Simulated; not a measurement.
Computed with an electronic-structure code on PBE0-D4/def2-TZVP structures; ΔE is electronic, products minus reactants. CCSD(T)/CBS is the MP2 limit (def2-TZVPP, def2-QZVPP) plus CCSD(T) − MP2 in def2-TZVPP, frozen cores. This one scheme is used for every species. Each species was taken in one conformer, which may not be the lowest.

`BNCCN` + `N#CO` → `BOC#N` + `NCCN`  (ligand exchange at a B–N bond)

```
             level  ΔE (kJ/mol)
CCSD(T)/def2-TZVPP         37.9
      HF/CBS(def2)         18.9
```

Question: What does CCSD(T)/CBS give? (Best estimate.)

Answer: Computed: +36.5 kJ/mol. The listed levels differ from it by 1.4, -17.6 kJ/mol.

Largest T1 diagnostic among the species: 0.016.

In def2-TZVPP, CCSD(T) changes the Hartree–Fock value by +17.4 kJ/mol (the triples alone add +2.4 kJ/mol) and MP2 changes it by +19.1 kJ/mol.

CCSD(T)/CBS has its own doubt, a few kJ/mol and more with outer-core shells, so smaller differences from it don't rank the levels.

Wall-clock times of runs on species here (4 to 14 atoms): PBE0-D4/def2-TZVPP single point (4 runs), 1.6 to 3.7 s each; CCSD(T)/def2-TZVPP single point (4 runs), 6.6 s to 4.2 min each. They ran on 2 to 4 threads of various AMD EPYC and Arm Neoverse processors. The hosts were shared, and the program was a development build.
